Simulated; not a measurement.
Results of a calculation; reference values are marked as such.
Ionisation ladder of bismuth, from Bi66+ to Bi82+. Each ion is in the ground configuration listed by NIST, and IE = E(next ion) - E(this ion), with E = 0 for the bare nucleus. Code: a radial shooting solver on a logarithmic mesh with Libxc functionals. Model: scalar-relativistic Kohn-Sham, BLYP, spin-polarised, spherical densities, finite nucleus; open shells are filled with parallel spins first (spin-orbit coupling, left out, can overturn this in heavy ions); Fermi nuclear charge, rms radius 5.5211 fm.

species  configuration  IE, Delta-SCF (eV)  -e(HOMO) (eV)     HOMO  <r> HOMO (bohr)  IE, NIST (eV)    kind  error (eV)
Bi66+     [Ne] 3s2 3p5              7899.4         7835.0  3p down            0.160           7720  theory      +179.4
Bi67+     [Ne] 3s2 3p4              8036.3         7972.9  3p down            0.159           7870  theory      +166.3
Bi68+     [Ne] 3s2 3p3              8216.7         8149.6    3p up            0.158           8010  theory      +206.7
Bi69+     [Ne] 3s2 3p2              8358.9         8292.1    3p up            0.158           8780  theory      -421.1
Bi70+     [Ne] 3s2 3p1              8498.6         8433.1    3p up            0.157           8950  theory      -451.4
Bi71+         [Ne] 3s2              9302.4         9242.4       3s            0.158           9270  theory       +32.4
Bi72+         [Ne] 3s1              9458.2         9396.6    3s up            0.157           9430  theory       +28.2
Bi73+             [Ne]               20805          20625       2p           0.0594          20130  theory      +674.6
Bi74+     [He] 2s2 2p5               21183          21005  2p down           0.0591          20500  theory      +683.2
Bi75+     [He] 2s2 2p4               21555          21380  2p down           0.0588          20920  theory      +634.9
Bi76+     [He] 2s2 2p3               22057          21870    2p up           0.0584          21300  theory      +756.6
Bi77+     [He] 2s2 2p2               22446          22260    2p up           0.0581          24150  theory     -1704.4
Bi78+     [He] 2s2 2p1               22827          22646    2p up           0.0578          24640  theory     -1812.8
Bi79+         [He] 2s2               25333          25189       2s           0.0640          25260  theory       +73.1
Bi80+         [He] 2s1               25724          25575    2s up           0.0637        25656.9  theory       +67.3
Bi81+             [He]              102670         102066       1s           0.0157       102251.8  theory      +418.6
Bi82+              1s1              104326         103716    1s up           0.0156       104133.4  theory      +192.9

Reference values: NIST Atomic Spectra Database (exp. = measured, semi-emp. = semi-empirical, theory = theoretical value adopted there). The ionisation energy per charge of the ion left behind rises most, in proportion, at Bi81+ ([He]), from 317.58 to 1252.1 eV. Open shells are spherical and high-spin; term and fine-structure splittings are not resolved. Spin-orbit splitting is averaged out at the scalar-relativistic level.

Run times: 17 timed runs behind this needed 0.04 to 0.13 s of wall time each (median 0.08 s), on one thread (processor not recorded).
